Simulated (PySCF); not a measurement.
# How exact exchange moves a shielding

Molecule: `C[C](=S)[GeH2][NH2]`, C2H7GeNS.

Bonds (- single, = double, # triple, : aromatic): C1-C2 1.490 Å, C2=S3 1.625 Å, C2-Ge4 1.974 Å, Ge4-N5 1.842 Å. C1 carries H6, H7, H8; Ge4 carries H9, H10; N5 carries H11, H12.

GIAO shieldings (ppm, equivalent atoms averaged) in PySCF 2.14 on the PBE0-D3(BJ)/def2-SVP geometry, basis pcSseg-1, gas phase, non-relativistic:

| functional | exact exchange (%) | σ(C1) | σ(Ge4) | σ(N5) |
| --- | --- | --- | --- | --- |
| BLYP | 0 | 123.2 | 1373.2 | 239.8 |
| BP86 | 0 | 126.7 | 1384.7 | 243.0 |
| PBE | 0 | 127.2 | 1391.2 | 244.3 |
| B3LYP | 20 | 128.4 | 1419.2 | 248.2 |
| PBE0 | 25 | 133.2 | 1448.4 | 253.8 |
| mPW1PW91 | 25 | 132.5 | 1442.7 | 252.6 |
| HF | 100 | 146.1 | 1604.0 | 269.4 |

Task: Fit each shielding as a line in the percentage of exact exchange.

Result: σ(C1) = 126.1 + 0.21 x (rms 1.6 ppm); σ(Ge4) = 1383.8 + 2.22 x (rms 7.0 ppm); σ(N5) = 243.6 + 0.27 x (rms 2.2 ppm). The functionals also differ in their semilocal parts, which the line can't hold; Hartree–Fock has no correlation at all.

Task: What does the line predict for BHandHLYP (50 %), and what does the run give?

Result: σ(C1): 136.6 predicted, 135.4 computed; σ(Ge4): 1494.8 predicted, 1489.5 computed; σ(N5): 257.1 predicted, 257.9 computed ppm.

Timing: 8 timed runs behind this (inputs of 12 atoms) took 8.1 to 28 s of wall time each (median 20 s), on one thread of various Arm Neoverse processors. Among them: HF/pcSseg-1 NMR shielding, 8.1 s; PBE0/pcSseg-1 NMR shielding, 16 s; BP86/pcSseg-1 NMR shielding, 21 s; BHandHLYP/pcSseg-1 NMR shielding, 28 s. The times give a sense of scale, and aren't a controlled comparison. The hosts were shared with other jobs.
